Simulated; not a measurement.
The gradient vanishes at this geometry of Ti(OH)3 (point group C2v).

```xyz
7

Ti     0.0662    -0.0396     0.0374
O      1.6464    -0.2399    -0.8082
H      2.2422    -0.1357    -1.5447
O     -0.0798    -0.7074     1.7049
H     -0.5214    -0.9036     2.5261
O     -1.3069     0.7934    -0.7545
H     -2.0469     1.2329    -1.1612
```
Charge 0, spin multiplicity 2.

Minimum or saddle, according to PBE0/def2-TZVP, unrestricted?

First-order saddle, 55i cm⁻¹. Modes (cm⁻¹): 55i, 106, 107, 165, 192, 293, 306, 320, 372, 692, 792, 794 (the lowest ones). The lowest imaginary mode moves mainly H5, H7, H3. Stepping along it and relaxing lowers the energy by 0.41 kcal/mol: the bonds are kept (that point against this one: sorted bond angles differing by up to 28°), and the point group is then C3h (minimum). At the final point <S²> = 0.75. The multiplicity was held at 2, as expected for d¹ Ti(III); other spin states were not compared.
